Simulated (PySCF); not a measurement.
`C#CC#CCCC#C`, C8H6

Geometry:
```csv
atom,x (Å),y (Å),z (Å)
C1,4.627,-0.234,0.283
C2,3.431,-0.118,0.359
C3,2.080,0.012,0.440
C4,0.884,0.137,0.537
C5,-0.552,0.269,0.608
C6,-1.217,-0.179,-0.708
C7,-2.655,-0.039,-0.622
C8,-3.839,0.092,-0.507
H9,5.668,-0.333,0.222
H10,-0.931,-0.341,1.434
H11,-0.809,1.313,0.810
H12,-0.842,0.430,-1.536
H13,-0.966,-1.224,-0.911
H14,-4.880,0.199,-0.430
```

Method: GIAO B3LYP/pcSseg-1 magnetisability, rotational g tensor and spin-rotation constants, non-relativistic, gas phase (PySCF). Geometry: GFN2-xTB.

Q: How diamagnetic is it, and how anisotropic?

A: Isotropic -1258 × 10⁻³⁰ J/T², or -75.8 × 10⁻⁶ cm³/mol; principal values -1451, -1169, -1153 × 10⁻³⁰ J/T², anisotropy 291 × 10⁻³⁰ J/T² (root of half the summed squared differences of the principal values). The susceptibility is in cgs units.

Q: Split it along the inertial axes a, b, c into diamagnetic and paramagnetic parts about the centre of mass, with the quadrupole moment.

A: 
```csv
axis,χ (10⁻⁶ cm³/mol),diamagnetic (10⁻⁶ cm³/mol),paramagnetic (10⁻⁶ cm³/mol),summed x² of all electrons (Å²),quadrupole Θ (D Å)
a,-87.1,-159.3,72.3,441.4,+10.32
b,-70.7,-1928.9,1858.2,24.3,-4.70
c,-69.5,-1975.9,1906.5,13.2,-5.63
```
Anisotropies 2χaa − χbb − χcc = -33.9 and 2χbb − χaa − χcc = +15.1 × 10⁻⁶ cm³/mol. Θ is traceless in Buckingham's convention.

Q: And the rotational g tensor?

A: 
```
axis  rotational constant (GHz)        g  nuclear part  electronic part
   a                    19.8926  +0.0185        0.6940          -0.6754
   b                     0.6245  -0.0016        0.5435          -0.5451
   c                     0.6101  -0.0018        0.5446          -0.5464
```
Asymmetric top; isotopes 12C, 1H; no vibrational averaging.

Time and hardware: the PySCF run behind this (14 atoms in its input) took 51 s of wall time on one thread of Arm Neoverse N1, with a peak memory of 0.76 GiB. The host was shared, so the time is rough.
